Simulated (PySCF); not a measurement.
**Where the electron goes**

C₄H₁₁O₂S (charge +1).
Structure used (GFN2-xTB), in Å, numbered top down from 1:
```xyz
18
C4H11O2S angstrom
C     -0.7517    1.6136   -0.8435
S     -0.6447    0.0394    0.0159
C     -2.1640   -0.8397   -0.3935
O     -0.5175    0.1982    1.4235
C      0.7239   -0.9544   -0.6739
C      2.0050   -0.4783   -0.0083
O      2.0720    0.9093   -0.2384
H      0.2275    2.0828   -0.8081
H     -1.0558    1.4317   -1.8675
H     -1.4782    2.2302   -0.3228
H     -2.1897   -1.7695    0.1668
H     -3.0111   -0.2268   -0.0991
H     -2.1890   -1.0357   -1.4592
H      0.5250   -2.0022   -0.4640
H      0.7403   -0.7641   -1.7441
H      1.9578   -0.6923    1.0667
H      2.8639   -1.0027   -0.4450
H      2.8775    1.2670    0.1533
```

Theory: PySCF, TDDFT CAM-B3LYP/def2-SVPD, vertical, gas phase, core orbitals frozen in the response.

Kohn–Sham orbitals with the atoms that hold most of them (Löwdin shares over 4%, at most four atoms; ? is withheld):

| orbital | ε (eV) | atoms |
| --- | --- | --- |
| HOMO-3 | -15.94 | O7 43%, C6 15%, C5 10%, O4 10% |
| HOMO-2 | -15.23 | O4 62%, S2 13%, C1 12%, C3 5% |
| HOMO-1 | -15.18 | ? |
| HOMO | ? | O7 62%, C6 16%, H16 7%, H17 6% |
| LUMO | -3.33 | ? |
| LUMO+1 | -2.95 | S2 25%, C5 13%, C1 12%, H14 8% |
| LUMO+2 | -2.75 | S2 29%, C5 10%, C3 9%, C1 8% |

Q: Which atoms hold the HOMO-1, and with what shares?

A: O4 (bonded to S) 50%; S2 (bonded to 3 C and O) 12%; C5 (bonded to C, S and 2 H) 11%; C3 (bonded to S and 3 H) 8%. By element: oxygen 50% or more, carbon 19% or more, sulfur 12%.

Q: Which atoms hold the LUMO, and with what shares?

A: S2 (bonded to 3 C and O) 29%; C5 (bonded to C, S and 2 H) 12%; C3 (bonded to S and 3 H) 10%; C1 (bonded to S and 3 H) 10%. By element: carbon 33% or more, sulfur 29%.

Q: What is the HOMO energy, and the HOMO–LUMO gap?

A: ε(HOMO) = -14.10 eV; the gap is 10.78 eV (0.3960 hartree).

Q: How does S1 compare with the orbital gap of 10.78 eV?

A: S1 is at 7.52 eV (f = 0.0054), 3.26 eV below the gap, made of HOMO→LUMO (72%), HOMO→LUMO+3 (9%). Without the coupling terms of the response equations the lowest excitation would equal the gap.

Next come S2 at 7.97 eV (f 0.0014), HOMO-1→LUMO (62%); S3 at 7.99 eV (f 0.0019), HOMO-2→LUMO (70%), HOMO-2→LUMO+4 (11%); S4 at 8.04 eV (f 0.019), HOMO→LUMO+2 (52%), HOMO→LUMO+1 (38%); S5 at 8.46 eV (f 0.014), HOMO-2→LUMO+2 (29%), HOMO-1→LUMO+2 (14%), HOMO-2→LUMO+1 (12%).

Hardware: one thread, Arm Neoverse V1, no GPU, on a shared host. Cost: 67 s wall.

One conformer stands for the species.
